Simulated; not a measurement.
Consider the redistribution: `C[CH2][AlH][OH]` + `NCS[SiH3]` → `C[CH2][Al]([NH2])[OH]` + `CS[SiH3]`.

Computed with an electronic-structure code on PBE0-D4/def2-TZVP structures; ΔE is electronic, products minus reactants. CBS: MP2 limit from def2 TZ/QZ plus the TZ coupled-cluster correction, frozen cores. Functionals use def2-TZVPP. HSE06 is defined as in plane-wave codes. Each species was taken in one conformer, which may not be the lowest.

`C[CH2][AlH][OH]`:

```xyz
11

C    -1.356    0.191    0.286
C    -0.022   -0.284    0.862
Al    1.519   -0.204   -0.342
O     1.359    0.358   -1.939
H    -1.652   -0.397   -0.587
H    -2.171    0.118    1.012
H    -1.308    1.236   -0.035
H    -0.110   -1.319    1.219
H     0.229    0.291    1.763
H     2.984   -0.641    0.070
H     0.528    0.652   -2.308
```

`NCS[SiH3]`:

Cartesian coordinates in Å:
```
N -1.882 -0.556 -1.068
C -0.510 -0.204 -0.819
S -0.484 1.105 0.464
Si 1.432 0.726 1.299
H -1.969 -1.113 -1.908
H -2.277 -1.071 -0.292
H -0.078 0.204 -1.734
H 0.130 -1.028 -0.474
H 1.530 -0.682 1.773
H 1.579 1.666 2.437
H 2.531 0.952 0.321
```

`C[CH2][Al]([NH2])[OH]`:

```xyz
13

C    -1.076    1.508    0.295
C    -0.914    0.375   -0.720
Al    0.512   -0.896   -0.329
N     1.526   -0.704    1.111
O     0.764   -2.193   -1.399
H    -1.888    2.190    0.026
H    -0.167    2.111    0.378
H    -1.297    1.126    1.296
H    -0.738    0.787   -1.721
H    -1.852   -0.185   -0.814
H     2.282   -1.303    1.397
H     1.414    0.047    1.773
H     1.435   -2.864   -1.293
```

`CS[SiH3]`:

Z-matrix (Å, degrees):
```
C
S 1 1.816
H 1 1.090 2 106.8
H 1 1.090 2 111.1 3 118.6
H 1 1.090 2 111.1 3 -118.6
Si 2 2.124 1 99.1 3 -180.0
H 6 1.483 2 106.4 1 179.9
H 6 1.488 2 111.1 1 60.0
H 6 1.488 2 111.1 1 -60.2
```

Is it downhill or uphill in electronic energy at CCSD(T)/CBS, and by how much? (Estimate.)

The program gave: Downhill: ΔE = -174.2 kJ/mol.

What do these levels give: LDA (SPW92), r2SCAN-D4, HSE06-D4, ωB97M-V, B2PLYP, r2SCAN0, HSE06, CCSD(T)/def2-TZVPP, HF/def2-QZVPP, SCS-MP2/def2-QZVPP, HF/CBS(def2), CCSD/CBS(def2)? (An estimate is asked.)

The calculation gave: LDA (SPW92) -157.8, r2SCAN-D4 -174.0, HSE06-D4 -165.4, ωB97M-V -170.7, B2PLYP -174.1, r2SCAN0 -174.7, HSE06 -165.5, CCSD(T)/def2-TZVPP -172.0, HF/def2-QZVPP -173.7, SCS-MP2/def2-QZVPP -176.0, HF/CBS(def2) -173.8, CCSD/CBS(def2) -175.7 kJ/mol.

Largest T1 diagnostic among the species: 0.011.

From PBE to PBE0 (25 % exact exchange), in def2-TZVPP and without D4, ΔE moves by −3.8 kJ/mol. Leaving LDA and LC-ωPBE aside and taking each functional with its dispersion term where it has one, the values, not all of them listed here, spread over 16.4 kJ/mol, from r2SCAN0-D4 to revPBE-D4. LDA lies +4.0 kJ/mol from PBE without D4.

Wall-clock times of runs on species here (9 to 13 atoms): LC-wPBE/def2-TZVPP single point (2 runs), 1.2 to 2 s each on 4 threads; PBE-D4/def2-TZVPP single point (4 runs), 1.1 to 2.4 s each on 2 to 4 threads; r2SCAN0-D4/def2-TZVPP single point (4 runs), 2.2 to 3.9 s each on 2 to 4 threads; B97M-V/def2-TZVPP single point (4 runs), 4.4 to 8.5 s each on 2 to 4 threads; PBE0-D4/def2-TZVP relaxation (4 runs), 6.5 to 22 s each on 2 to 4 threads; PBE0-D4/def2-TZVP vibrational analysis (4 runs), 39 s to 2.5 min each on 2 to 4 threads. They ran on Arm Neoverse V2 or Intel Xeon at 2.6 GHz (where recorded). Some hosts were shared, and the program was a development build.
